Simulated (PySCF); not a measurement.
The same groups moved round the core (pyridine fluoro). All species are isolated molecules in the gas phase. Strings in code marks are SMILES.

The vertical ionisation energy (Delta-SCF) from two functionals at the same geometries (B3LYP-D3(BJ)/def2-SVP), both in PySCF: PBE-D3(BJ)/def2-TZVP and TPSSh-D3(BJ)/def2-TZVP. Delta-SCF ions had no search for a lower state. 

| species | PBE-D3(BJ)/def2-TZVP (eV) |
|---|---|
| `Fc1ccccn1` | 9.57 |
| `Fc1cccnc1` | 9.43 |
| `Fc1ccncc1` | 9.61 |

Problem. What does TPSSh-D3(BJ)/def2-TZVP give for each?

Solution. 
- `Fc1ccccn1`: 9.53
- `Fc1cccnc1`: 9.59
- `Fc1ccncc1`: 9.63
Over these rows, drawn at random from the members with no instability flagged (it was tested for open shells, ions and some series alone), PBE minus TPSSh-D3(BJ): mean -0.05 eV, from -0.17 eV to +0.04 eV.
